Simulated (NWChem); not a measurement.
```csv
,SMILES,formula,geometry optimised at
A,C[Te]O[SiH3],CH6OSiTe,PBE0/def2-SVP
B,[CdH][CH3],CH4Cd,PBE0/def2-SVP
C,O=CC[SeH],C2H4OSe,PBE-D3(BJ)/def2-SVP
D,[O]=[Cr]([OH])(=[S])[Cl],CrHSO2Cl,PBE-D3(BJ)/def2-SVP
```

Question: Rank by dipole moment, lowest first, as NWChem gives it at MN15/def2-SVP; def2 core potentials past Kr. Flexible species stand in one conformer each, which need not be the lowest.

Answer: B (0.59 D), D (1.65 D), A (2.20 D), C (2.70 D)
